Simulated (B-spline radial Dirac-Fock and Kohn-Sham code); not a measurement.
**Radiative decay of the L1 hole in Cf⁵⁺**

System: californium as Cf⁵⁺ in the configuration 1s2 2s2 2p6 3s2 3p6 3d10 4s2 4p6 4d10 4f14 5s2 5p6 5d10 5f7 6s2 6p6, inside a Watson sphere of charge -5 and radius 2 Å (a model of the Madelung potential; inside it an electron's potential energy is raised by 36.0 eV).

Model: independent-particle rates on relativistic LDA orbitals of the hole state (multipoles up to L = 3, Coulomb Auger matrix elements, transition energies from Dirac-Fock). Program: a B-spline atomic structure program.

```
 line  multipole  energy (eV)  width (meV)  share (%)
L1-L3         E1       6113.9          267       7.81
L1-M2         E1      19664.2         1220       35.9
L1-M3         E1      20892.4          895       26.2
L1-M4         E2      21532.6         64.8       1.90
L1-M5         E2      21769.3         96.0       2.81
L1-N2         E1      24388.8          336       9.86
L1-N3         E1      24722.0          293       8.57
L1-N4         E2      25023.0         11.4      0.335
L1-N5         E2      25082.8         18.5      0.542
L1-O2         E1      25677.9         88.3       2.59
L1-O3         E1      25761.7         78.8       2.31
L1-O4         E2      25881.5         2.32     0.0680
L1-O5         E2      25894.3         3.80      0.111
L1-P2         E1      25996.8         17.9      0.524
L1-P3         E1      26013.5         15.5      0.454
```

The listed lines hold 100.0 % of the radiative rate. The radiative width is 3.41 eV in the length form and 3.44 eV in the velocity form; the two differ because the transition energies are not eigenvalue differences of the potential that gave the orbitals.

Values without a named source are computed, but for edge energies of neutral atoms, which are taken from tables.
